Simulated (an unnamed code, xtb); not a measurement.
Final energies of boric acid (drawn as OB(O)O), multiplicity 1 in kcal/mol relative to the start "every atom displaced at random, sigma 0.10 A", each level at its own relaxed geometry (xtb for GFN2-xTB, else the unnamed code in def2-TZVP; correlated levels with the program's default frozen cores; the unnamed code runs restricted). A star marks a level that ends at another structure (bonds, symmetry or shape) than MP2. A few starts can't show that the lowest structure is among them.

MP2 started from a stationary point reached with PBE/def2-TZVP, but need not stay in that basin.

The structure taken as zero, at frozen-core MP2/def2-TZVP:

```xyz
7

O     -1.2187    -0.9785    -0.1004
B     -0.0930    -0.2078    -0.0280
O     -0.2403     1.1506     0.1855
O      1.1023    -0.8670    -0.1769
H     -2.0105    -0.4413     0.0135
H      0.5817     1.6474     0.2280
H      1.8787    -0.3033    -0.1218
```
Charge 0, spin multiplicity 1.

```csv
start,ends at MP2 as,GFN2-xTB,PBE,PBE0,MP2
"every atom displaced at random, sigma 0.10 A",same bonds (Cs),0.0,0.0,0.0,0.0
positions of O1 and B2 exchanged,OBOO (Cs),138.6*,184.3*,105.6,(withheld)
```

**Question.** Estimate the withheld MP2 energies.

**Answer.** 
- positions of O1 and B2 exchanged, MP2: 111.6

* positions of O1 and B2 exchanged, GFN2-xTB: complex of BHO2 + H2O (closest contact O···H 1.8 Å) (Cs).
* positions of O1 and B2 exchanged, PBE: complex of BHO2 + H2O (closest contact O···H 1.9 Å) (C1).
